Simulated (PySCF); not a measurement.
C4H10Mg (SMILES [CH3][Mg][CH](C)C), singlet, at a fixed, unrelaxed geometry with a bent C–Mg–C unit (free dialkylmagnesium molecules are close to linear); PBE0/6-31G, IEF-PCM(water) run with PySCF.

This input is right and runs as meant.

Input for PySCF:
```python
from pyscf import gto, scf, dft, solvent

mol = gto.Mole()
mol.atom = '''
    Mg    0.64070000    0.54450000    1.22800000
    C    -0.51540000    2.09400000    2.13600000
    H    -1.18740000    1.66670000    2.88140000
    H    -1.12730000    2.51190000    1.33850000
    H     0.02980000    2.91120000    2.60500000
    C    -0.10410000   -0.53930000   -0.45480000
    C     0.19890000   -2.03080000   -0.33610000
    C     0.49470000    0.01840000   -1.74210000
    H    -1.19780000   -0.41440000   -0.51070000
    H    -0.17620000   -2.58530000   -1.20770000
    H     1.27560000   -2.20800000   -0.27420000
    H    -0.27360000   -2.45130000    0.55550000
    H     0.25460000    1.08030000   -1.84730000
    H     0.10490000   -0.50410000   -2.62440000
    H     1.58260000   -0.09370000   -1.74710000
'''
mol.basis = '6-31g'
mol.verbose = 4
mol.build()

mf = dft.RKS(mol)
mf.xc = 'pbe0'
mf = mf.PCM()
mf.with_solvent.method = 'IEF-PCM'
mf.with_solvent.eps = 78.3553
mf.kernel()
```

It converges to -358.12893 Eh.

Edit:
```diff
 mf.with_solvent.method = 'IEF-PCM'
-mf.with_solvent.eps = 78.3553
+mf.with_solvent.eps = 'water'
 mf.kernel()
```

Predict the outcome of the edited job.

Eps was given the solvent's name. The program stops before any SCF cycle: `TypeError: unsupported operand type(s) for -: 'str' and 'float'`.

Edit:
```diff
 mf = mf.PCM()
-mf.with_solvent.method = 'IEF-PCM'
+mf.with_solvent.method = 'IEFPCM-SMD'
 mf.with_solvent.eps = 78.3553
```

What does the program do after this edit?

The model's name is misspelt. The program stops before any SCF cycle: `RuntimeError: Unknown implicit solvent model: IEFPCM-SMD`.

Edit:
```diff
 mf.xc = 'pbe0'
-mf = mf.PCM()
-mf.with_solvent.method = 'IEF-PCM'
-mf.with_solvent.eps = 78.3553
+mf.PCM()
 mf.kernel()
```

What does the program do after this edit?

mf.PCM() returns a new object, which wasn't kept. The run ends without an error, but with the wrong result: -358.11278 Eh against -358.12893 Eh for the correct input (10.13 kcal/mol).
